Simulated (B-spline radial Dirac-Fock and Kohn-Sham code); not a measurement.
Sg⁶⁺: photoemission with 749 eV photons

System: the Sg⁶⁺ ion, configuration [Rn] 5f14 (predicted ground configuration).

Input of the calculation (task.json; shells as n, l, electrons):

```json
{"items": [{
  "Z": 106,
  "q": 6,
  "cfg": [[1, 0, 2], [2, 0, 2], [2, 1, 6], [3, 0, 2], [3, 1, 6], [3, 2, 10], [4, 0, 2], [4, 1, 6], [4, 2, 10], [4, 3, 14], [5, 0, 2], [5, 1, 6], [5, 2, 10], [5, 3, 14], [6, 0, 2], [6, 1, 6]],
  "A": 269,
  "rrms": 5.9666,
  "do": ["binding", "quiet", "photo", "scan"],
  "hv": [40.81, 80, 95.6, 108.0, 308.0, 749.0, 858.0, 952.0, 1486.9, 5414.7, 6000, 8047.8, 17479.3, 18000.0, 80000, 169000.0]
}]}
```

Command: `python xray_run.py task.json out`

Method: the independent-particle Dirac-Slater model, thresholds from Dirac-Fock. Computed with a radial atomic solver. The asymmetry parameter β is from the dipole term alone. Kinetic energies are from the vacuum level.

| subshell | electrons | binding (eV) | kinetic (eV) | σ (kb) | β |
| --- | --- | --- | --- | --- | --- |
| 5s | 2 | 681.0 | 67.99 | 29.0 | -0.14 |
| 5p1/2 | 2 | 583.0 | 166.0 | 24.7 | 0.41 |
| 5p3/2 | 4 | 441.0 | 308.0 | 114 | 0.00 |
| 5d3/2 | 4 | 296.9 | 452.1 | 89.8 | -0.32 |
| 5d5/2 | 6 | 275.9 | 473.1 | 158 | 0.36 |
| 5f5/2 | 6 | 109.0 | 640.0 | 209 | 0.54 |
| 5f7/2 | 8 | 105.3 | 643.7 | 277 | 0.62 |
| 6s | 2 | 171.9 | 577.1 | 8.31 | 0.49 |
| 6p1/2 | 2 | 136.7 | 612.3 | 5.11 | 0.01 |
| 6p3/2 | 4 | 108.3 | 640.7 | 24.4 | 0.46 |

Branching ratios of the spin-orbit partners (statistical value in brackets): 5p 4.60 (2.00), 5d 1.76 (1.50), 5f 1.32 (1.33), 6p 4.77 (2.00).
